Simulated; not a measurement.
All-electron atom: Pa+ in [Rn] 5f2 7s2. All-electron calculation, scalar-relativistic Kohn-Sham, PBE, spin-unpolarised, spherical densities, finite nucleus; Fermi nuclear charge, rms radius 5.6995 fm. Program: a radial shooting solver on a logarithmic mesh with Libxc functionals.

Unscreened Slater integrals over Kohn-Sham orbitals (hartree).

| integral | value |
|---|---|
| F0(5f,5f) | 0.59306 |
| F2(5f,5f) | 0.28752 |
| F4(5f,5f) | 0.18472 |
| F6(5f,5f) | 0.13447 |
| F0(5f,7s) | 0.29677 |
| G3(5f,7s) | 0.025500 |
| F0(5f,6p) | 0.52269 |
| F2(5f,6p) | 0.24559 |
| G2(5f,6p) | 0.18426 |
| G4(5f,6p) | 0.13226 |
| F0(5f,6s) | 0.59065 |
| G3(5f,6s) | 0.20081 |
| F0(7s,7s) | 0.23943 |
| F0(7s,6p) | 0.29089 |
| G1(7s,6p) | 0.029846 |
| F0(7s,6s) | 0.29797 |
| G0(7s,6s) | 0.012812 |
| F0(6p,6p) | 0.48675 |
| F2(6p,6p) | 0.26632 |
| F0(6p,6s) | 0.53095 |
| G1(6p,6s) | 0.33204 |
| F0(6s,6s) | 0.59617 |

Derived for the open shells (J is the average intra-shell exchange parameter used in DFT+U). 5f: F4/F2 = 0.642, F6/F2 = 0.468, J = (286 F2 + 195 F4 + 250 F6)/6435 = 0.02360 hartree.

Timing: the calculation behind this took 0.24 s of wall time on one thread (processor not recorded).
